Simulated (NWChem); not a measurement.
```tsv
	SMILES	formula	geometry optimised at
A	F[SiH3]	SiH3F	PBE0/def2-SVP
B	[F][TiH3]	TiH3F	PBE0/def2-SVP
C	N[Te]O	NH3TeO	PBE0/def2-SVP
D	[OH][Sb]([OH])[F]	SbH2O2F	PBE0/def2-SVP
```

Q: Rank by vertical ionisation energy (ΔSCF), lowest first, as NWChem gives it at PBE0/def2-SVP; def2 core potentials past Kr. Flexible species stand in one conformer each, which need not be the lowest.

A: C (8.38 eV), D (10.75 eV), B (11.49 eV), A (12.44 eV)
